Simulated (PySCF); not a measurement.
A series of related compounds: `[Cl][Ti]([Cl])([Cl])[Cl]`, Cl4Ti; `C[NH][Ti]([NH]C)([NH]C)[NH]C`, C4H16N4Ti; Ti(NMe2)4, C8H24N4Ti; SMILES [CH3][Ti]([CH3])([CH3])[CH3], C4H12Ti; SMILES C#[C][Ti]([C]#C)([C]#C)[C]#C, C8H4Ti.

- coordinates at the PBE0-D3(BJ)/def2-SVP level
- NMR shieldings at B3LYP/pcSseg-1 (pcSseg-2 on Ti)/GIAO
- run in PySCF
- isolated molecule, single conformer, no relativistic terms, averaged over atoms made equivalent by symmetry, fast rotation or ring inversion

References, each an isolated molecule treated in the same way: ⁴⁹Ti against TiCl4.

Problem. How does the ⁴⁹Ti shift change along the series?

Solution. 
| compound | change | δ (ppm) | HOMO–LUMO gap (eV) |
| --- | --- | --- | --- |
| TiCl4 | base | 0 | 5.43 |
| Ti(NHMe)4 | ligand (all four): Cl to NHMe | -328 | 5.19 |
| Ti(NMe2)4 | ligand (all four): Cl to NMe2 | -331 | 4.90 |
| TiMe4 | ligand (all four): Cl to Me | 1364 | 5.60 |
| Ti(CCH)4 | ligand (all four): Cl to CCH | 6 | 4.34 |

Timing: 5 timed runs behind this (B3LYP/pcSseg-1 Ti:pcSseg-2 NMR shielding; inputs of 5 to 37 atoms) needed 14 s to 3.4 min of wall time each (median 39 s), on 1 to 2 threads of various Arm Neoverse and Intel Xeon processors (where recorded). Some hosts were shared, so the times are rough.
